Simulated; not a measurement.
Consider the ligand exchange at the Si–O bond: `CCBO[SiH3]` + `O[SiH](Br)O[SiH3]` → `[SiH3]O[SiH](Br)O[SiH3]` + `CCBO`.

Isolated molecules relaxed with PBE0-D4/def2-TZVP; ΔE leaves out vibrations. CBS: MP2 limit from def2 TZ/QZ plus the TZ coupled-cluster correction, frozen cores. Functionals use def2-TZVPP. B3LYP here is the variant with VWN-RPA as its local correlation; programs differ in this. For Br outer-core shells are correlated without core-valence functions, which leaves a few kJ/mol of doubt a bond. Scalar relativity is left out up to krypton. Each species was taken in one conformer, which may not be the lowest.

```tsv
level	ΔE (kJ/mol)	difference from CCSD(T)/CBS
PBE-D4	-20.3	0.6
ωB97X-V	-20.0	0.9
B2PLYP	-18.2	2.7
B3LYP	-16.5	4.4
HF/def2-TZVPP	-17.7	3.2
MP2/def2-TZVPP	-20.6	0.3
SCS-MP2/def2-TZVPP	-20.5	0.4
SCS-MP2/def2-QZVPP	-20.7	0.2
MP2/CBS(def2)	-20.6	0.3
CCSD/CBS(def2)	-20.6	0.3
CCSD(T)/CBS	-20.9	0
```

Largest T1 diagnostic among the species: 0.011.

The D4 term adds −5.7 kJ/mol with B3LYP and −3.5 kJ/mol with PBE0; it sums over pairs of atoms, weighted by their polarisabilities, and B3LYP, whose exchange is more repulsive, gets the larger term.

CCSD(T)/CBS has its own doubt, a few kJ/mol and more with outer-core shells, so smaller differences from it don't rank the levels.

Wall-clock times of runs on species here (10 to 14 atoms): PBE-D4/def2-TZVPP single point (4 runs), 1.9 to 6.5 s each on 2 to 4 threads, plus one NVIDIA H100 GPU for one of the runs; PBE0-D4/def2-TZVP vibrational analysis (3 runs), 3 to 4 min each on 2 to 4 threads. They ran on AMD EPYC 7B13 or AMD EPYC 7R13 (where recorded). Some hosts and some GPUs were shared with other jobs. The program was a development build.
